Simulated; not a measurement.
Values are calculated unless marked as measured or tabulated.
Correlation energies from several functionals, in hartree. Species: Pb17+ [Kr] 4d10 4f14 5s2 5p3; B3+ [He]; Ga3+ [Ar] 3d10. Code: a radial shooting solver on a logarithmic mesh with Libxc functionals. Model: non-relativistic Kohn-Sham, PBE, spin-polarised, spherical densities, point nucleus. Every spin shell is full or empty, so the densities are truly spherical. Functionals are evaluated on that one density, not self-consistently.

| functional | Pb17+ | B3+ | Ga3+ |
|---|---|---|---|
| PW92 | -7.3947 | -0.16252 | -2.6247 |
| PZ | -7.4024 | -0.16183 | -2.6205 |
| PBE | -4.1788 | -0.046365 | -1.3861 |
| PBEsol | -4.6916 | -0.059417 | -1.5834 |
| AM05 | -6.9740 | -0.14164 | -2.4223 |
| TPSS | -4.1772 | -0.047363 | -1.3891 |
| revTPSS | -4.2033 | -0.049735 | -1.4081 |
| SCAN | -4.2113 | -0.042301 | -1.3840 |
| r2SCAN | -4.2230 | -0.042301 | -1.3917 |
| B95 | -5.3740 | -0.060212 | -1.6707 |
| Tao-Mo | -4.0904 | -0.032182 | -1.3236 |

Timing: 3 timed runs behind this took 0.05 to 0.18 s of wall time each, on one thread (processor not recorded).
